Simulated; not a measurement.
Molecular dynamics of F$_{3}$GeH$_{3}$S

Input:

```yaml
crystal:
  periodic: [false, false, false]
  atoms:
    - { symbol: Ge, position_ang: [-0.288013, 0.014509, -0.142237] }
    - { symbol: F, position_ang: [-0.267018, 0.577453, 1.757031] }
    - { symbol: H, position_ang: [0.857963, -0.912688, 0.160892] }
    - { symbol: F, position_ang: [-0.078033, 1.645623, -0.567823] }
    - { symbol: F, position_ang: [-0.771821, -0.574454, -1.698085] }
    - { symbol: S, position_ang: [-2.495399, -0.287291, 0.776807] }
    - { symbol: H, position_ang: [-2.363187, -1.586413, 1.068672] }
    - { symbol: H, position_ang: [-1.508091, 0.250463, 1.781943] }
basis:
  gaussian: { orbitals: def2-SVP }
hamiltonian:
  xc: hf
md:
  timestep: 0.5
  n_steps: 200
  ensemble: nve
  temperature: 300.0
  initial_velocities: maxwell_boltzmann
  seed: 6540
```

Run as:

```bash
$ dft run input.yaml --threads 2 --pin off --max-ram 3072MiB --backend cpu --events-out ev --progress --plain --runs-dir out
```

It starts at the highest image of a converged band. Of that band: Beside the main top the profile has a ripple of under 15 meV (maxima at images 3, 6), which may be a very shallow well or noise. Neighbouring images differ by up to 1.4 eV, so the band resolves the path poorly. A vibrational analysis at the climbing image gives one clearly imaginary mode, 1383i cm⁻¹: a first-order saddle point.

Output, in part (one step line in 3, the closing report, with atoms numbered from 0):

```
md step     0: t =     0.00 fs  T =   300.0 K  F+E_penalty+E_count = -75439.92938344 eV  E_kin = 0.232668 eV  conserved = -75439.69671544 eV  (36 SCF iters)
md step     3: t =     1.50 fs  T =   281.9 K  F+E_penalty+E_count = -75439.91526618 eV  E_kin = 0.218655 eV  conserved = -75439.69661111 eV  (36 SCF iters)
md step     6: t =     3.00 fs  T =   246.8 K  F+E_penalty+E_count = -75439.88783580 eV  E_kin = 0.191406 eV  conserved = -75439.69643026 eV  (36 SCF iters)
md step     9: t =     4.50 fs  T =   224.3 K  F+E_penalty+E_count = -75439.87039446 eV  E_kin = 0.173980 eV  conserved = -75439.69641404 eV  (37 SCF iters)
md step    12: t =     6.00 fs  T =   218.6 K  F+E_penalty+E_count = -75439.86603277 eV  E_kin = 0.169542 eV  conserved = -75439.69649066 eV  (37 SCF iters)
md step    15: t =     7.50 fs  T =   219.7 K  F+E_penalty+E_count = -75439.86680056 eV  E_kin = 0.170421 eV  conserved = -75439.69637937 eV  (36 SCF iters)
md step    18: t =     9.00 fs  T =   247.6 K  F+E_penalty+E_count = -75439.88813289 eV  E_kin = 0.192061 eV  conserved = -75439.69607237 eV  (36 SCF iters)
md step    21: t =    10.50 fs  T =   351.4 K  F+E_penalty+E_count = -75439.96863429 eV  E_kin = 0.272559 eV  conserved = -75439.69607547 eV  (36 SCF iters)
md step    24: t =    12.00 fs  T =   518.8 K  F+E_penalty+E_count = -75440.10027239 eV  E_kin = 0.402382 eV  conserved = -75439.69789063 eV  (35 SCF iters)
md step    27: t =    13.50 fs  T =   511.1 K  F+E_penalty+E_count = -75440.09464404 eV  E_kin = 0.396415 eV  conserved = -75439.69822866 eV  (36 SCF iters)
md step    30: t =    15.00 fs  T =   510.0 K  F+E_penalty+E_count = -75440.09067541 eV  E_kin = 0.395501 eV  conserved = -75439.69517411 eV  (36 SCF iters)
md step    33: t =    16.50 fs  T =   750.8 K  F+E_penalty+E_count = -75440.28254475 eV  E_kin = 0.582267 eV  conserved = -75439.70027746 eV  (36 SCF iters)
md step    36: t =    18.00 fs  T =   646.0 K  F+E_penalty+E_count = -75440.19739539 eV  E_kin = 0.501006 eV  conserved = -75439.69638896 eV  (36 SCF iters)
md step    39: t =    19.50 fs  T =   664.7 K  F+E_penalty+E_count = -75440.21067777 eV  E_kin = 0.515487 eV  conserved = -75439.69519086 eV  (36 SCF iters)
md step    42: t =    21.00 fs  T =   977.2 K  F+E_penalty+E_count = -75440.45811154 eV  E_kin = 0.757856 eV  conserved = -75439.70025526 eV  (36 SCF iters)
md step    45: t =    22.50 fs  T =   909.1 K  F+E_penalty+E_count = -75440.40234479 eV  E_kin = 0.705070 eV  conserved = -75439.69727517 eV  (36 SCF iters)
md step    48: t =    24.00 fs  T =  1036.2 K  F+E_penalty+E_count = -75440.50293365 eV  E_kin = 0.803639 eV  conserved = -75439.69929424 eV  (36 SCF iters)
md step    51: t =    25.50 fs  T =  1188.1 K  F+E_penalty+E_count = -75440.62100811 eV  E_kin = 0.921447 eV  conserved = -75439.69956129 eV  (36 SCF iters)
md step    54: t =    27.00 fs  T =  1042.7 K  F+E_penalty+E_count = -75440.50326255 eV  E_kin = 0.808713 eV  conserved = -75439.69454943 eV  (36 SCF iters)
md step    57: t =    28.50 fs  T =  1313.0 K  F+E_penalty+E_count = -75440.71666097 eV  E_kin = 1.018328 eV  conserved = -75439.69833269 eV  (36 SCF iters)
md step    60: t =    30.00 fs  T =  1413.6 K  F+E_penalty+E_count = -75440.79803295 eV  E_kin = 1.096322 eV  conserved = -75439.70171091 eV  (36 SCF iters)
md step    63: t =    31.50 fs  T =  1347.6 K  F+E_penalty+E_count = -75440.74001343 eV  E_kin = 1.045146 eV  conserved = -75439.69486711 eV  (36 SCF iters)
md step    66: t =    33.00 fs  T =  1654.6 K  F+E_penalty+E_count = -75440.98489161 eV  E_kin = 1.283247 eV  conserved = -75439.70164475 eV  (36 SCF iters)
md step    69: t =    34.50 fs  T =  1499.9 K  F+E_penalty+E_count = -75440.85813188 eV  E_kin = 1.163297 eV  conserved = -75439.69483521 eV  (35 SCF iters)
md step    72: t =    36.00 fs  T =  1708.3 K  F+E_penalty+E_count = -75441.02191844 eV  E_kin = 1.324869 eV  conserved = -75439.69704988 eV  (36 SCF iters)
md step    75: t =    37.50 fs  T =  1921.1 K  F+E_penalty+E_count = -75441.19318921 eV  E_kin = 1.489898 eV  conserved = -75439.70329108 eV  (36 SCF iters)
md step    78: t =    39.00 fs  T =  1773.6 K  F+E_penalty+E_count = -75441.06787891 eV  E_kin = 1.375510 eV  conserved = -75439.69236919 eV  (36 SCF iters)
md step    81: t =    40.50 fs  T =  2142.4 K  F+E_penalty+E_count = -75441.36467424 eV  E_kin = 1.661564 eV  conserved = -75439.70311035 eV  (36 SCF iters)
md step    84: t =    42.00 fs  T =  1969.0 K  F+E_penalty+E_count = -75441.22243629 eV  E_kin = 1.527065 eV  conserved = -75439.69537118 eV  (36 SCF iters)
md step    87: t =    43.50 fs  T =  2061.8 K  F+E_penalty+E_count = -75441.29531042 eV  E_kin = 1.599039 eV  conserved = -75439.69627098 eV  (36 SCF iters)
md step    90: t =    45.00 fs  T =  2262.5 K  F+E_penalty+E_count = -75441.45863774 eV  E_kin = 1.754706 eV  conserved = -75439.70393197 eV  (34 SCF iters)
md step    93: t =    46.50 fs  T =  1972.2 K  F+E_penalty+E_count = -75441.22116275 eV  E_kin = 1.529594 eV  conserved = -75439.69156845 eV  (35 SCF iters)
md step    96: t =    48.00 fs  T =  2219.2 K  F+E_penalty+E_count = -75441.42493210 eV  E_kin = 1.721106 eV  conserved = -75439.70382634 eV  (35 SCF iters)
md step    99: t =    49.50 fs  T =  1919.2 K  F+E_penalty+E_count = -75441.18401778 eV  E_kin = 1.488493 eV  conserved = -75439.69552469 eV  (36 SCF iters)
md step   102: t =    51.00 fs  T =  1857.7 K  F+E_penalty+E_count = -75441.13650694 eV  E_kin = 1.440795 eV  conserved = -75439.69571190 eV  (36 SCF iters)
md step   105: t =    52.50 fs  T =  2003.1 K  F+E_penalty+E_count = -75441.25741075 eV  E_kin = 1.553490 eV  conserved = -75439.70392124 eV  (36 SCF iters)
md step   108: t =    54.00 fs  T =  1645.8 K  F+E_penalty+E_count = -75440.96752907 eV  E_kin = 1.276409 eV  conserved = -75439.69112005 eV  (36 SCF iters)
md step   111: t =    55.50 fs  T =  1881.6 K  F+E_penalty+E_count = -75441.16311446 eV  E_kin = 1.459329 eV  conserved = -75439.70378549 eV  (35 SCF iters)
md step   114: t =    57.00 fs  T =  1637.0 K  F+E_penalty+E_count = -75440.96517700 eV  E_kin = 1.269595 eV  conserved = -75439.69558239 eV  (36 SCF iters)
md step   117: t =    58.50 fs  T =  1623.3 K  F+E_penalty+E_count = -75440.95447816 eV  E_kin = 1.259003 eV  conserved = -75439.69547552 eV  (36 SCF iters)
md step   120: t =    60.00 fs  T =  1860.0 K  F+E_penalty+E_count = -75441.14635860 eV  E_kin = 1.442579 eV  conserved = -75439.70377995 eV  (34 SCF iters)
md step   123: t =    61.50 fs  T =  1588.4 K  F+E_penalty+E_count = -75440.92298401 eV  E_kin = 1.231887 eV  conserved = -75439.69109664 eV  (33 SCF iters)
md step   126: t =    63.00 fs  T =  1912.5 K  F+E_penalty+E_count = -75441.18724145 eV  E_kin = 1.483264 eV  conserved = -75439.70397727 eV  (37 SCF iters)
md step   129: t =    64.50 fs  T =  1756.1 K  F+E_penalty+E_count = -75441.05791950 eV  E_kin = 1.361931 eV  conserved = -75439.69598871 eV  (38 SCF iters)
md step   132: t =    66.00 fs  T =  1768.3 K  F+E_penalty+E_count = -75441.06685061 eV  E_kin = 1.371435 eV  conserved = -75439.69541590 eV  (38 SCF iters)
md step   135: t =    67.50 fs  T =  2037.7 K  F+E_penalty+E_count = -75441.28408054 eV  E_kin = 1.580381 eV  conserved = -75439.70369944 eV  (37 SCF iters)
md step   138: t =    69.00 fs  T =  1772.1 K  F+E_penalty+E_count = -75441.06575325 eV  E_kin = 1.374407 eV  conserved = -75439.69134591 eV  (38 SCF iters)
md step   141: t =    70.50 fs  T =  2059.9 K  F+E_penalty+E_count = -75441.30169063 eV  E_kin = 1.597561 eV  conserved = -75439.70412950 eV  (38 SCF iters)
md step   144: t =    72.00 fs  T =  1857.9 K  F+E_penalty+E_count = -75441.13699159 eV  E_kin = 1.440903 eV  conserved = -75439.69608819 eV  (38 SCF iters)
md step   147: t =    73.50 fs  T =  1808.5 K  F+E_penalty+E_count = -75441.09772146 eV  E_kin = 1.402639 eV  conserved = -75439.69508262 eV  (38 SCF iters)
md step   150: t =    75.00 fs  T =  2072.4 K  F+E_penalty+E_count = -75441.31076760 eV  E_kin = 1.607232 eV  conserved = -75439.70353540 eV  (38 SCF iters)
md step   153: t =    76.50 fs  T =  1809.4 K  F+E_penalty+E_count = -75441.09481098 eV  E_kin = 1.403322 eV  conserved = -75439.69148886 eV  (38 SCF iters)
md step   156: t =    78.00 fs  T =  2094.3 K  F+E_penalty+E_count = -75441.32824925 eV  E_kin = 1.624277 eV  conserved = -75439.70397264 eV  (38 SCF iters)
md step   159: t =    79.50 fs  T =  1926.4 K  F+E_penalty+E_count = -75441.19019013 eV  E_kin = 1.494071 eV  conserved = -75439.69611889 eV  (38 SCF iters)
md step   162: t =    81.00 fs  T =  1899.9 K  F+E_penalty+E_count = -75441.16858003 eV  E_kin = 1.473455 eV  conserved = -75439.69512480 eV  (38 SCF iters)
md step   165: t =    82.50 fs  T =  2175.4 K  F+E_penalty+E_count = -75441.39083150 eV  E_kin = 1.687178 eV  conserved = -75439.70365344 eV  (38 SCF iters)
md step   168: t =    84.00 fs  T =  1884.5 K  F+E_penalty+E_count = -75441.15327575 eV  E_kin = 1.461568 eV  conserved = -75439.69170804 eV  (38 SCF iters)
md step   171: t =    85.50 fs  T =  2121.9 K  F+E_penalty+E_count = -75441.34962889 eV  E_kin = 1.645626 eV  conserved = -75439.70400331 eV  (38 SCF iters)
md step   174: t =    87.00 fs  T =  1916.1 K  F+E_penalty+E_count = -75441.18250292 eV  E_kin = 1.486082 eV  conserved = -75439.69642081 eV  (36 SCF iters)
md step   177: t =    88.50 fs  T =  1810.7 K  F+E_penalty+E_count = -75441.09949027 eV  E_kin = 1.404333 eV  conserved = -75439.69515757 eV  (36 SCF iters)
md step   180: t =    90.00 fs  T =  2004.8 K  F+E_penalty+E_count = -75441.25832073 eV  E_kin = 1.554868 eV  conserved = -75439.70345243 eV  (36 SCF iters)
md step   183: t =    91.50 fs  T =  1643.6 K  F+E_penalty+E_count = -75440.96637977 eV  E_kin = 1.274700 eV  conserved = -75439.69167960 eV  (36 SCF iters)
md step   186: t =    93.00 fs  T =  1824.7 K  F+E_penalty+E_count = -75441.11900118 eV  E_kin = 1.415155 eV  conserved = -75439.70384610 eV  (37 SCF iters)
md step   189: t =    94.50 fs  T =  1591.1 K  F+E_penalty+E_count = -75440.93039043 eV  E_kin = 1.234019 eV  conserved = -75439.69637112 eV  (38 SCF iters)
md step   192: t =    96.00 fs  T =  1466.9 K  F+E_penalty+E_count = -75440.83244665 eV  E_kin = 1.137674 eV  conserved = -75439.69477277 eV  (36 SCF iters)
md step   195: t =    97.50 fs  T =  1707.1 K  F+E_penalty+E_count = -75441.02706034 eV  E_kin = 1.323965 eV  conserved = -75439.70309485 eV  (36 SCF iters)
md step   198: t =    99.00 fs  T =  1440.3 K  F+E_penalty+E_count = -75440.80881938 eV  E_kin = 1.117006 eV  conserved = -75439.69181324 eV  (37 SCF iters)
md step   200: t =   100.00 fs  T =  1593.0 K  F+E_penalty+E_count = -75440.93497347 eV  E_kin = 1.235446 eV  conserved = -75439.69952740 eV  (38 SCF iters)
Total energy: -75440.93497347 eV, -2772.4032245726 hartree
Atom 0 at    -0.472867    -0.168597    -0.434877 Å, force    -2.435631    -1.341058    -0.312765 eV/Å
Atom 1 at     0.486833     1.544706     3.548777 Å, force     0.248325    -1.489352    -4.382366 eV/Å
Atom 2 at     0.588814    -1.009456     0.200898 Å, force     0.335962     0.041307     0.179060 eV/Å
Atom 3 at    -0.184542     1.486756    -0.532841 Å, force     0.241996     0.642925     0.130232 eV/Å
Atom 4 at    -0.534754    -0.581073    -2.136808 Å, force    -0.092908     0.212706     1.306884 eV/Å
Atom 5 at    -2.632769    -0.456216     0.580741 Å, force     2.360610     0.653740    -1.641769 eV/Å
Atom 6 at    -3.026175     0.403588    -0.380479 Å, force    -0.409320    -0.180980     0.372636 eV/Å
Atom 7 at     0.443552     1.811999     4.352219 Å, force    -0.249034     1.460711     4.348088 eV/Å
Dipole moment:     0.132982    -0.040910     0.707215 e Å
```

The run went to its last step. The conserved energy stayed within 0.93 meV per atom of its start (net change -0.35 meV per atom), so the integration is sound. The kinetic energy rose, since the run started high on the potential surface and went downhill. It ends in pieces (F2GeH2S + FH), so much of that is their flight and rotation, not heat. A run of 0.1 ps of so small a system gives no equilibrium averages. The orbitals stay closed-shell, which can raise the energy where a bond breaks towards radicals; this wasn't checked here.

Between its relaxed ends the band would form Ge1–S6, F2–H8 and break Ge1–F2, S6–H8. These pairs go: Ge1–S6 2.41 → 2.40 Å, F2–H8 1.28 → 0.85 Å, Ge1–F2 1.98 → 4.44 Å, S6–H8 1.51 → 5.37 Å. In the last frame they stand as after the step (other bonds may differ from the relaxed reactants and products). It ends as F2GeH2S + FH. Pairs count as bonded within 1.25 times the sum of covalent radii (0.12 Å more for H–H).

Last frame:

```xyz
8
Properties=species:S:1:pos:R:3
Ge -0.473 -0.169 -0.435
F 0.487 1.545 3.549
H 0.589 -1.010 0.201
F -0.184 1.487 -0.533
F -0.535 -0.581 -2.137
S -2.633 -0.456 0.581
H -3.026 0.404 -0.381
H 0.444 1.812 4.352
```

Time of the run: 2.6 min on 2 threads of AMD EPYC 9R45 96-Core Processor (Zen 5), with other jobs on the host, peak memory 0.26 GiB.
